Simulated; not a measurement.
Born–Oppenheimer molecular dynamics of C2H9BO (13 atoms, charge 0, multiplicity 1). It starts from a rough guess of a transition structure, not a stationary point.

These are results of an electronic-structure code, UKS r2SCANh/6-31G*, not measurements.

```json
{
  "ensemble": "NVE (velocity Verlet)",
  "time step": "0.5 fs",
  "steps asked": "150",
  "starting velocities drawn for": "300 K",
  "seed": "2840"
}
```

First frame:

```xyz
13
Properties=species:S:1:pos:R:3
B -0.154 0.026 -0.162
H -0.869 0.503 -1.408
C 1.038 1.006 0.224
C -1.164 -0.544 0.922
H -0.349 -0.310 -1.604
O 0.400 -1.268 -1.199
H 0.658 1.944 0.626
H 1.667 0.569 0.998
H 1.685 1.259 -0.615
H -1.700 0.254 1.429
H -0.634 -1.106 1.688
H -1.902 -1.214 0.489
H 1.325 -1.117 -1.389
```

(1) What does the run give?

(2) What happens to the structure?

(3) How do temperature and energy run in time?

Answers

(1) All steps were run.

```
steps done                                               : 150
time covered                                             : 75 fs
mean temperature over the second half                    : 524 K
spread of the potential energy over the second half      : 10.3 meV per atom
mean potential energy of the second half above the start : -24.5 meV per atom
```

The conserved energy stayed within 0.3 meV per atom of its start (net change 0.071 meV per atom), so the integration is sound. The kinetic energy rose, since the run started high on the potential surface and went downhill. It ends in pieces (C2H7B + H2O), so much of that is their flight and rotation, not heat. A run of 0.075 ps of so small a system gives no equilibrium averages. The orbitals stay closed-shell, which can raise the energy where a bond breaks towards radicals; this wasn't checked here.

(2) The planned step would form B1–O6, H2–H5 and break B1–H2, H5–O6. These pairs go: B1–O6 1.75 → 2.64 Å, H2–H5 0.99 → 3.37 Å, B1–H2 1.51 → 1.09 Å, H5–O6 1.28 → 1.00 Å. In the last frame they stand as before the step (other bonds may differ from the relaxed reactants and products). It ends as C2H7B + H2O. Pairs count as bonded within 1.25 times the sum of covalent radii (0.12 Å more for H–H). This is one draw of velocities; another would differ in detail.

(3) 
```csv
time (fs),T (K),potential energy less start (eV),conserved less start (meV/atom)
0.0,300,0.000,0.00
2.5,293,0.012,0.09
5.0,391,-0.129,0.04
7.5,472,-0.244,-0.02
10.0,610,-0.442,-0.09
12.5,648,-0.496,-0.05
15.0,603,-0.431,0.03
17.5,666,-0.519,0.08
20.0,770,-0.669,-0.15
22.5,626,-0.462,0.08
25.0,684,-0.548,-0.16
27.5,611,-0.440,0.11
30.0,585,-0.405,0.03
32.5,709,-0.582,-0.01
35.0,772,-0.673,-0.14
37.5,666,-0.521,-0.03
40.0,641,-0.486,-0.03
42.5,596,-0.421,0.00
45.0,616,-0.448,0.07
47.5,597,-0.425,-0.19
50.0,413,-0.158,0.18
52.5,599,-0.428,-0.25
55.0,429,-0.182,0.11
57.5,395,-0.136,0.01
60.0,412,-0.160,-0.04
62.5,403,-0.146,0.09
65.0,628,-0.470,-0.29
67.5,463,-0.230,0.12
70.0,483,-0.262,-0.06
72.5,541,-0.343,0.01
75.0,536,-0.335,0.07
```

The run took 16 min on 2 threads of Arm Neoverse N1, on a shared host, peak memory 0.26 GiB.
